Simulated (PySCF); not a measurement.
Species: Cu(CNMe)(N(SiH3)2), C₂H₉CuN₂Si₂ (singlet state).
Geometry (PBE0-D3(BJ)/def2-SVP, Å), atoms numbered from 1 in this order:
```
atom  x, y, z in Å
Cu1    0.0131   -0.0026    0.0613
C2     0.0101   -0.0098    1.8850
N3     0.0025   -0.0105    3.0502
C4    -0.0088   -0.0106    4.4561
H5     0.4654   -0.9281    4.8329
H6    -1.0447    0.0341    4.8223
H7     0.5432    0.8621    4.8335
N8     0.0151    0.0013   -1.7865
Si9    0.0193    1.5304   -2.5731
Si10  -0.0192   -1.5242   -2.5801
H11    1.2145    1.7506   -3.4606
H12    0.0352    2.6342   -1.5525
H13   -1.1872    1.7671   -3.4408
H14   -1.2265   -1.7216   -3.4565
H15   -0.0416   -2.6323   -1.5645
H16    1.1753   -1.7741   -3.4604
```

Method: PySCF 2.14.0, density-fitted response routines, TDDFT wB97X-D/def2-SVPD, vertical, gas phase, core orbitals frozen in the response.

Frontier orbitals with the atoms that hold most of them (Löwdin shares over 4%, at most four atoms; ? is withheld):

```json
{"orbital": "LUMO+2", "ε (eV)": "1.23", "atoms": "Cu1 34%, C4 30%, H5 7%, H7 7%"}
{"orbital": "LUMO+1", "ε (eV)": "0.46", "atoms": "C2 37%, Cu1 26%, N3 24%"}
{"orbital": "LUMO", "ε (eV)": "?", "atoms": "?"}
{"orbital": "HOMO", "ε (eV)": "-7.83", "atoms": "?"}
{"orbital": "HOMO-1", "ε (eV)": "-8.73", "atoms": "Cu1 39%, N8 25%, Si9 9%, Si10 9%"}
{"orbital": "HOMO-2", "ε (eV)": "-10.12", "atoms": "Cu1 58%, N8 14%, Si10 7%, Si9 6%"}
{"orbital": "HOMO-3", "ε (eV)": "-10.34", "atoms": "Cu1 74%, Si9 4%"}
```

(1) Give the leading atoms of the LUMO.

(2) Give the leading atoms of the HOMO.

(3) What is the LUMO energy, and the HOMO–LUMO gap?

## Answers

(1) C2 (bonded to Cu and N) 37%; Cu1 (bonded to C and N) 25%; N3 (bonded to 2 C) 25%.

(2) N8 (bonded to Cu and 2 Si) 50%; Cu1 (bonded to C and N) 11%; Si9 (bonded to N and 3 H) 10%; Si10 (bonded to N and 3 H) 10%. By element: nitrogen 50% or more, silicon 21%, copper 11%.

(3) ε(LUMO) = 0.40 eV; the gap is 8.23 eV (0.3025 hartree).

The HOMO–LUMO gap is 8.23 eV. Where does the response calculation put the lowest singlet, and from which orbitals?

S1 is at 4.27 eV (f = 0.0000), 3.96 eV below the gap, made of HOMO→LUMO (85%), HOMO-8→LUMO (11%). Without the coupling terms of the response equations the lowest excitation would equal the gap.

One configuration dominates each of S1, S2, S3, S4 and S5. Which, and how do the shares of the two leading atoms of either orbital change from the occupied to the empty one?

- S1 (4.27 eV, f 0.0000), HOMO→LUMO (85%): N8 50% → at most 4%, Cu1 11% → 25%, C2 at most 11% → 37%; the Löwdin share of copper is 11% in HOMO and 25% in LUMO
- S2 (4.59 eV, f 0.030), HOMO-1→LUMO (82%): Cu1 39% → 25%, N8 25% → at most 4%, C2 at most 9% → 37%; the Löwdin share of copper is 39% in HOMO-1 and 25% in LUMO
- S3 (4.61 eV, f 0.115), HOMO→LUMO+1 (77%): N8 50% → at most 4%, Cu1 11% → 26%, C2 at most 11% → 37%; the Löwdin share of copper is 11% in HOMO and 26% in LUMO+1
- S4 (4.62 eV, f 0.030), HOMO-1→LUMO+1 (77%): Cu1 39% → 26%, N8 25% → at most 4%, C2 at most 9% → 37%; the Löwdin share of copper is 39% in HOMO-1 and 26% in LUMO+1
- S5 (5.35 eV, f 0.0000), HOMO-2→LUMO+1 (78%): Cu1 58% → 26%, N8 14% → at most 4%, C2 at most 7% → 37%; the Löwdin share of copper is 58% in HOMO-2 and 26% in LUMO+1

Orbitals of the list HOMO-3 to LUMO+2 that lie within 0.01 eV of each other are written together with a slash and their weights summed (≥ marks a lower bound); for degenerate orbitals outside that list single weights are arbitrary.

On one thread, AMD EPYC (x86_64), shared host with 64 logical CPUs at a one-minute load of 58, this took 3.1 min of wall time (grids of density and orbitals included) and 1.2 GiB of memory at its peak.
